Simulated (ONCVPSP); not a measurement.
# What the settings do to the ONCV potential of Ra

Base potential:

```json
{
  "Element": "Ra",
  "Generator": "ONCVPSP 4.0.1",
  "Type": "optimised norm-conserving Vanderbilt (ONCV)",
  "Functional": "PW91",
  "Relativity": "scalar-relativistic",
  "Frozen core": "[Xe] 4f14 5d10",
  "Valence charge": "10",
  "Reference configuration": "6s2 6p6 7s2",
  "Partial waves": "6s+7s: rc 2.85 bohr, ncon 4, nbas 8, qcut 5 1/bohr, 3 projectors, debl 1.5 Ha; 6p: rc 2.85 bohr, ncon 5, nbas 9, qcut 5.2 1/bohr, 2 projectors, debl 3.3 Ha; d scattering state at 0.02 Ha: rc 2.25 bohr, ncon 4, nbas 8, qcut 4.4 1/bohr, 3 projectors, debl 2.5 Ha",
  "Local potential": "polynomial inside 2.15 bohr (lpopt 5, dvloc0 6 Ha)",
  "Core correction": "none"
}
```

In the d channel the program set the typed energies aside and used 0.050, 2.550, 5.050 Ha.

Cutoffs, loose and tight: the cutoffs (Ha) at which the residual kinetic energy of the hardest occupied pseudo-wave falls to 1 and 0.1 mHa per electron. They do not see the model core or the augmentation charge, which bear on the density cutoff. Test errors are all-electron minus pseudo excitation energies from the reference, over the configurations 6s2 6p6 7s1; 6s2 6p6 7s0; 6s2 6p6 7s1.5; 6s2 6p6 7s1 7p1. A dash means not determined; rows that change the core or the reference have their own tests.

For the base: The cutoffs count occupied waves only; projector 3 of the d channel, the hardest unoccupied one, needs 70 Ha at the loose tolerance.

A true bound ghost makes a file unfit for plane-wave use even where its test errors are small: the radial tests pick states by their node count and pass the ghost by.

| change | outcome | cutoff, loose | cutoff, tight | bound ghosts | GHOST(+) flags above zero | largest test error (meV) |
| --- | --- | --- | --- | --- | --- | --- |
| base | generated, projector energies reset by the program | 8.8 Ha | 11 Ha | d | none | +2.0 |
| s: qcut 3.2 | generated, projector energies reset by the program | 8.8 Ha | 11 Ha | d | none | -3.5 |
| s: qcut 3.8 | generated, projector energies reset by the program | 8.8 Ha | 11 Ha | d | none | -3.2 |
| s: qcut 4.2 | generated, projector energies reset by the program | 8.8 Ha | 11 Ha | d | none | -2.6 |
| s: qcut 4.8 | generated, projector energies reset by the program | 8.8 Ha | 11 Ha | d | none | +2.0 |
| s: qcut 5.5 | generated, projector energies reset by the program | 8.8 Ha | 11 Ha | d | none | +2.0 |
| s: qcut 6.4 | failed: ERROR pspot: first pseudo wave function has node, program will stop | – | – | – | – | – |
| s: qcut 7.4 | failed: ERROR pspot: first pseudo wave function has node, program will stop | – | – | – | – | – |

Problem. What comes out with this change to the base: s: qcut 6.9?

Solution. outcome: failed: oncvpsp: lschvkbb ERROR 2 0 100. Cause: the bound-state solver with the separable projectors failed.

Reading the sweep of the qcut of the s channel (base included, trends over the rows without a ghost): Bound ghosts are found at 3.2, 3.8, 4.2, 4.8, 5, 5.5 1/bohr. Every judged row has one, so this setting neither creates nor removes them. The generation fails at 6.4, 6.9, 7.4 1/bohr.

Cost: 9 timed runs behind this (3 unconverged or failed) lasted 0.25 to 4.6 s of wall time each (median 4.6 s), on one thread (processor not recorded).
